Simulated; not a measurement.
Results at the PBE0-D4/def2-TZVP geometry: size of the dipole moment (ωB97M-V/def2-TZVPP) 0.87 D; LUMO energy (B3LYP/def2-TZVPP) 0.38 eV; LUMO energy (PBE/def2-TZVPP) -0.18 eV.

Each molecule was computed in one conformer, which needn't be the lowest.

(1) Which molecule gave them?
A. `CN(C)[Si]O`
B. `CN1C[SiH]1O`
C. `[SH][GeH2][CH](Cl)Cl`
D. `CN1[SiH2]C1O`

## Answers

(1) B. The others give `[SH][GeH2][CH](Cl)Cl`: 1.96, -0.72, -1.48; `CN1[SiH2]C1O`: 1.78, -0.49, -1.09; `CN(C)[Si]O`: 3.05, -0.84, -1.44.

B3LYP here is the variant with VWN-RPA as its local correlation; programs differ in this.

Wall-clock times of runs on species here: PBE0-D4/def2-TZVP vibrational analysis (2 runs), 85 to 86 s each. They ran on 4 threads of Intel Xeon 6975P-C or Intel Xeon 6985P-C. Shared hosts; development build.
